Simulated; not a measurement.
Program: an electronic-structure code.

The input (input.yaml):

```yaml
crystal:
  periodic: [false, false, false]
  atoms:
    - { symbol: Ga, position_ang: [-0.037217, 0.311012, -0.306086] }
    - { symbol: H, position_ang: [-0.669556, 0.297492, 2.918023] }
    - { symbol: C, position_ang: [1.825032, 0.084904, -1.154095] }
    - { symbol: H, position_ang: [1.891148, -1.01569, -1.296166] }
    - { symbol: H, position_ang: [1.68698, 0.546175, -2.15629] }
    - { symbol: C, position_ang: [2.99869, 0.665017, -0.378344] }
    - { symbol: H, position_ang: [3.957018, 0.501046, -0.918652] }
    - { symbol: H, position_ang: [2.898237, 1.758971, -0.223921] }
    - { symbol: H, position_ang: [3.108228, 0.199918, 0.622899] }
    - { symbol: Cl, position_ang: [-1.662552, -0.554439, -1.540808] }
    - { symbol: H, position_ang: [-0.754007, 0.153995, 3.670339] }
magnetization:
  spin_polarized: true
  initial_magnetization: 1
basis:
  gaussian: { orbitals: def2-SVP }
hamiltonian:
  xc: pbe
neb:
  order_check: false
  images: 5
  f_tol: 0.05
  max_iterations: 8
  final_atoms:
    - { symbol: Ga, position_ang: [-0.10022598, 0.31534621, -0.38614847] }
    - { symbol: H, position_ang: [-0.52804353, 0.25945119, 2.89407983] }
    - { symbol: C, position_ang: [1.80173384, 0.04176798, -1.1236537] }
    - { symbol: H, position_ang: [1.88209505, -1.0659646, -1.1756931] }
    - { symbol: H, position_ang: [1.71483511, 0.42229737, -2.16414315] }
    - { symbol: C, position_ang: [2.92956681, 0.68837971, -0.33239869] }
    - { symbol: H, position_ang: [3.91771743, 0.48253857, -0.7989583] }
    - { symbol: H, position_ang: [2.82217062, 1.79108543, -0.27759356] }
    - { symbol: H, position_ang: [2.97853403, 0.31090158, 0.70945047] }
    - { symbol: Cl, position_ang: [-1.68165796, -0.41176312, -1.75788314] }
  initial_path: idpp
```

Command:

```bash
$ dft run input.yaml --threads 4 --pin off --max-ram 5120MiB --backend cpu --events-out ev --progress --plain --runs-dir out
```

Question: Does this input run?

Answer: The program refused the input.

```
Error: invalid value for `neb.final_atoms`: lists 10 atoms but crystal.atoms has 11 — the final endpoint must contain the same atoms in the same order
```

Run time: the PBE/def2-SVP path search behind this (11 atoms in its input) lasted 0.02 s of wall time on 4 threads of Arm Neoverse V2. The host was shared, so the time is rough. The program was a development build.
